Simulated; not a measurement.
In₃N₄. The state is a doublet with charge 0. Geometry B3LYP-D4/def2-SVPD, that of the charge -1 singlet; atoms count from 1.

```xyz
7

In    0.165   -2.277    1.372
In   -1.138    2.141    1.104
In    0.964    0.134   -2.480
N     0.002    0.001    0.001
N    -0.082    1.135   -0.683
N     0.568   -1.067   -0.550
N    -0.479   -0.066    1.236
```

In the def2 sets In takes a core potential; there is no spin–orbit coupling. The structure comes from a short search, and lower isomers may exist.

Estimate the Mulliken populations from the PBE0/def2-TZVPD orbitals of the program.


```json
{"atom": "In1", "charge (e)": "0.24", "spin (α − β)": "-0.02"}
{"atom": "In2", "charge (e)": "0.37", "spin (α − β)": "0.22"}
{"atom": "In3", "charge (e)": "0.37", "spin (α − β)": "0.22"}
{"atom": "N4", "charge (e)": "1.65", "spin (α − β)": "-0.03"}
{"atom": "N5", "charge (e)": "-0.78", "spin (α − β)": "0.56"}
{"atom": "N6", "charge (e)": "-0.92", "spin (α − β)": "0.02"}
{"atom": "N7", "charge (e)": "-0.92", "spin (α − β)": "0.02"}
```
Mulliken values depend strongly on the basis. With diffuse functions, as here, like atoms can get unlike values, and bond orders come out low.

Where does the spin sit?

Summed by element: In 0.43, N 0.57, of 1 unpaired in all. Largest on single atoms: N5 0.56, In3 0.22, In2 0.22.

And the Mayer bond orders between heavy atoms (over 0.3)?

In1–N6 0.40 (2.31 Å); In1–N7 0.40 (2.31 Å); In2–N5 0.47 (2.31 Å); In2–N7 0.52 (2.31 Å); In3–N5 0.47 (2.31 Å); In3–N6 0.52 (2.31 Å); N4–N5 0.51 (1.33 Å); N4–N6 0.63 (1.33 Å); N4–N7 0.63 (1.33 Å).
